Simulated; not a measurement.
Reactions of C₄H₁₀S, SMILES `CCSCC`.

Gas-phase electronic energies from the program, PBE0-D4/def2-TZVP geometries. CCSD(T)/CBS adds triple-zeta CCSD(T) − MP2 to the extrapolated MP2 energy (def2 sets, frozen cores). This one scheme is used for every species. Triplets are unrestricted, without spin–orbit coupling. def2 core potentials past Kr. For Se, Sn outer-core shells are correlated without core-valence functions, which leaves a few kJ/mol of doubt a bond. Scalar relativity is left out up to krypton. Each species was taken in one conformer, which may not be the lowest.

**Question.** Order these by ΔE at CCSD(T)/CBS, lowest first. (Estimate.)
A. `CCSCC` + `CCF` → `CCC(C)F` + `CCS`
B. `CCSCC` + `[OH][SnH2][SeH]` → `C[O][SnH2][SeH]` + `CCSC`
C. `CCSCC` + ethanol → diethyl ether + `CCS`
D. `CCSCC` + `OB(F)F` → `CCOB(F)F` + `CCS`
E. `CCSCC` → `CCSC` + `[CH2]` (triplet)

**Answer.** A (-20.5 kJ/mol), C (+30.0 kJ/mol), D (+39.5 kJ/mol), B (+60.3 kJ/mol), E (+438.6 kJ/mol).

Largest T1 diagnostic: 0.012, for `C[O][SnH2][SeH]`.

Wall times of runs on species here: PBE0-D4/def2-TZVP vibrational analysis (12 runs), 1.9 s to 7.6 min each. They ran on 2 to 4 threads of various AMD EPYC, Arm Neoverse and Intel Xeon processors (where recorded). Some shared hosts; development build.
